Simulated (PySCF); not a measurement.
Excited states between 380 and 750 nm. Vertical TDDFT excitations of isolated species (PySCF; the level stands beside each; core orbitals frozen in the response), one conformer each, no solvent. Atoms past krypton carry core potentials; spin–orbit coupling is left out. Ions are computed without counter-ions or solvent.

1. `Cc1cpcnc1[SiH3]`
2. `Cc1ccpc([SiH3])n1`
3. `FC1=COC(F)=CO1`
4. `C=CC(=C)Br`
5. `c1ncn2ccccc12`
6. `[F][Au-]([F])([F])[F]`
7. `C1#C[Si]1` [singlet]

Q: For which of them does the calculation put a singlet between 380 and 750 nm?

A: 7.

1. (PBE0/def2-SVPD on a GFN2-xTB geometry) 373 nm (f 0.005); 310 nm (f 0.000); 262 nm (f 0.125); 242 nm (f 0.112); 237 nm (f 0.011). No computed singlet lies in the visible range (380 to 750 nm); the lowest, at 373 nm, stands 0.06 eV above its violet end (3.26 eV); a Tamm–Dancoff triplet lies at 422 nm, without intensity as long as spin–orbit coupling is left out.
2. (PBE0/def2-SVPD on a GFN2-xTB geometry) 366 nm (f 0.001); 334 nm (f 0.002); 263 nm (f 0.066); 254 nm (f 0.139); 239 nm (f 0.013). No computed singlet lies in the visible range (380 to 750 nm); the lowest, at 366 nm, stands 0.12 eV above its violet end (3.26 eV); a Tamm–Dancoff triplet lies at 408 nm, without intensity as long as spin–orbit coupling is left out.
3. (PBE0/def2-SVPD on a GFN2-xTB geometry) 280 nm (f 0.000); 230 nm (f 0.014); 208 nm (f 0.000); 196 nm (f 0.011); 191 nm (f 0.000).
4. (B3LYP/def2-SVPD on a PBE0-D3(BJ)/def2-SVP geometry) 238 nm (f 0.197); 230 nm (f 0.001); 227 nm (f 0.000); 212 nm (f 0.305); 191 nm (f 0.000).
5. (CAM-B3LYP/def2-SVPD on a PBE0-D3(BJ)/def2-SVP geometry) 317 nm (f 0.055); 246 nm (f 0.098); 222 nm (f 0.000); 200 nm (f 0.002); 199 nm (f 0.001).
6. (wB97X-D/def2-SVPD on a PBE0-D3(BJ)/def2-SVP geometry) 363 nm (f 0.000); 322 nm (f 0.000 summed over 2 states); 262 nm (f 0.000); 234 nm (f 0.000); 211 nm (f 0.001). No computed singlet lies in the visible range (380 to 750 nm); the lowest, at 363 nm, stands 0.16 eV above its violet end (3.26 eV); a Tamm–Dancoff triplet lies at 418 nm, without intensity as long as spin–orbit coupling is left out.
7. (CAM-B3LYP/aug-cc-pVTZ on a PBE0-D3(BJ)/def2-TZVP geometry) 441 nm (f 0.020); 334 nm (f 0.015); 287 nm (f 0.000); 272 nm (f 0.000); 243 nm (f 0.034). S1 lies in the visible range (380 to 750 nm), at 441 nm, f = 0.020; light of that wavelength is blue, and its complementary colour is yellow; a Tamm–Dancoff triplet lies at 664 nm, without intensity as long as spin–orbit coupling is left out.

Wall-clock times: TDDFT CAM-B3LYP/aug-cc-pVTZ (3 atoms), 3 s; TDDFT wB97X-D/def2-SVPD (5 atoms), 15 s; TDDFT PBE0/def2-SVPD (3 runs, 10 to 16 atoms), 18 to 57 s each; TDDFT B3LYP/def2-SVPD (10 atoms), 77 s; TDDFT CAM-B3LYP/def2-SVPD (15 atoms), 2.2 min. They ran on one thread of Arm Neoverse V1 or Intel Xeon 6975P-C (where recorded). Each time covers all that its run computed. Some hosts were shared with other jobs.
